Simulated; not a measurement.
The same path of C3H4SSi (9 atoms, charge 0, multiplicity 1) was run 3 times with different band settings. Lost on the way: C4–H9. Made: C2–C4, C3–H9.

The calculation used an electronic-structure code, UKS PBE-D4/6-31G*.

Relaxed end points:

```xyz
9
Properties=species:S:1:pos:R:3
Si -0.845 -0.902 -1.606
C -0.095 -0.135 -0.124
C 0.426 0.410 0.856
C 1.008 1.009 1.989
S 1.874 2.416 1.964
H -1.788 0.076 -2.236
H 0.243 -1.249 -2.576
H -1.590 -2.143 -1.225
H 0.855 0.472 2.941
```

```xyz
9
Properties=species:S:1:pos:R:3
Si -0.633 -0.669 -1.264
C 0.099 0.051 0.298
C 0.304 0.022 1.637
C 0.887 1.103 0.931
S 1.760 2.477 0.827
H -1.558 0.355 -1.841
H 0.494 -0.934 -2.212
H -1.374 -1.934 -0.960
H 0.110 -0.517 2.568
```

Common settings: climbing image yes; optimiser quadratic models (default); start path through a guess of the saddle point; force threshold 0.03 eV/Å; iteration limit 60; end points relaxed.

| run | movable images | spring |
| --- | --- | --- |
| 1 | 7 | 5.0 eV/Å² |
| 2 | 1 | 5.0 eV/Å² |
| 3 | 7 | 0.1 eV/Å² |

What does each run give, and how far can it be trusted?

Run 1: converged after 53 iterations, highest image 2.687 eV above the first end. Neighbouring images differ by up to 2.4 eV, so the band resolves the path poorly. A vibrational analysis at the climbing image gives one clearly imaginary mode, 995i cm⁻¹: a first-order saddle point.
Run 2: converged after 35 iterations, highest image 2.443 eV above the first end. Neighbouring images differ by up to 2.4 eV, so the band resolves the path poorly. The order of the stationary point at the top wasn't checked. So few images can step over the top or miss a turn of the path.
Run 3: not converged after 60 iterations, highest image 2.693 eV above the first end. The band didn't meet its force threshold, so its energies are provisional: the largest band force was still 0.07 eV/Å, and over the last iterations the top stayed at 2.69 eV.

Time and hardware: 6 timed runs behind this (1 unconverged or failed) lasted 22 s to 19 min of wall time each (median 1.9 min), on 2 threads of Arm Neoverse V1. For example: PBE-D4/6-31G* relaxation (2 runs, 9 atoms), 22 s to 1.9 min each; PBE-D4/6-31G* vibrational analysis, 84 s; PBE-D4/6-31G* path search (2 runs, 9 atoms), 1.8 to 17 min each. Launch command: `dft run input.yaml --threads 2 --pin off --max-ram 3072MiB --backend cpu --events-out ev --progress --plain --runs-dir out`. Each time covers all that its run computed. The hosts were shared, so the times are rough. The program was a development build.
